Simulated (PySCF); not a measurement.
H3Cl3OSiTi, charge +1, doublet, at a GFN2-xTB geometry (such geometries of metal compounds can be far from the true shape) (the multiplicity is a formal guess), with bond 7-6 at 1.5 times its length.

Input for PySCF:
```python
from pyscf import gto, scf

mol = gto.M(
    atom='''
Ti   -0.175077    0.174384    0.157413
Cl    0.116305    2.269375   -0.079384
Cl   -0.030992   -0.179699    2.250766
Cl   -2.220301   -0.160371   -0.323122
O     0.917789   -0.784520   -0.778354
Si    1.873998   -1.754005   -1.644780
H     3.847652   -1.762214   -0.574849
H     2.181415   -0.998197   -2.899308
H     1.197015   -3.044730   -1.798964
''',
    basis='sto-3g',
    charge=1,
    spin=1,
    verbose=4,
)

mf = scf.UHF(mol)
mf.kernel()
mo_i, mo_e, stable_i, stable_e = mf.stability(internal=True, external=True, return_status=True, nroots=6, tol=1e-6)
print('internally stable:', stable_i, ' externally stable:', stable_e)
if not stable_i:
    umf = mf.copy()
    umf.scf_summary = {}
    umf.kernel(umf.make_rdm1(mo_i, mf.mo_occ))
```

Question: What does this run give for the Mulliken (on the basis functions themselves) charges in atom order, HOMO energy, number of basis functions, nuclear repulsion energy?

Answer: 
The Mulliken (on the basis functions themselves) charges in atom order comes out as Ti1 1.03, Cl2 -0.25, Cl3 -0.25, Cl4 -0.25, O5 -0.46, Si6 1.08, H7 0.09, H8 0.00, H9 0.00 and the HOMO energy comes out as -14.24 eV. The number of basis functions is 62 and the nuclear repulsion energy is 744.9570 Eh.

These values belong to the state on which the SCF converged, which isn't shown to be the lowest.
